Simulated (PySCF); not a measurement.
CH$_{3}$S (SMILES [CH2]S), doublet, at a GFN2-xTB geometry; PySCF with CCSD/def2-SV(P).

Starting point, a job that works:

Here is a job for PySCF.
```python
from pyscf import gto, scf, cc

mol = gto.M(
    atom='''
C 
S  1 1.710779
H  1 1.070859 2 115.317960
H  1 1.070235 3 120.177564 2 154.569484
H  2 1.335256 1 97.323154 4 24.833413
''',
    basis='def2-sv(p)',
    spin=1,
    verbose=4,
)

mf = scf.UHF(mol)
mf.kernel()

mycc = cc.CCSD(mf)
mycc.kernel()
print('E(CCSD) = %.10f' % mycc.e_tot)
mf.analyze()
```

It converges to -437.20050 Eh.

Edit:
```diff
 mf = scf.UHF(mol)
-mf.kernel()
```

Problem. Predict the outcome of the edited job.

Solution. The SCF wasn't run ahead of the correlated step. The program accepts it and gives the same energy as the correct input, -437.20050 Eh, so here the slip does no harm.

Edit:
```diff
 mf = scf.UHF(mol)
+mf.max_cycle = 4
 mf.kernel()
```

Problem. What does the program do after this edit?

Solution. max_cycle is too small for the SCF. The SCF doesn't converge: `SCF not converged.`. The program doesn't stop, though: CCSD runs on the unconverged orbitals, converges and gives -437.2004 Eh, against -437.2005 Eh for the correct input.

Edit:
```diff
 S  1 1.710779
-H  1 1.070859 2 115.317960
+H  5 1.070859 2 115.317960
 H  1 1.070235 3 120.177564 2 154.569484
```

Problem. Predict the outcome of the edited job.

Solution. Row 3 of the Z-matrix refers to an atom that comes later. The program stops before any SCF cycle: `IndexError: list index out of range`.

Edit:
```diff
     basis='def2-sv(p)',
-    spin=1,
+    spin=2,
 )
```

Problem. What does the program do after this edit?

Solution. spin was given the multiplicity 2S+1, but PySCF reads 2S. The program stops before any SCF cycle: `RuntimeError: Electron number 25 and spin 2 are not consistent`.
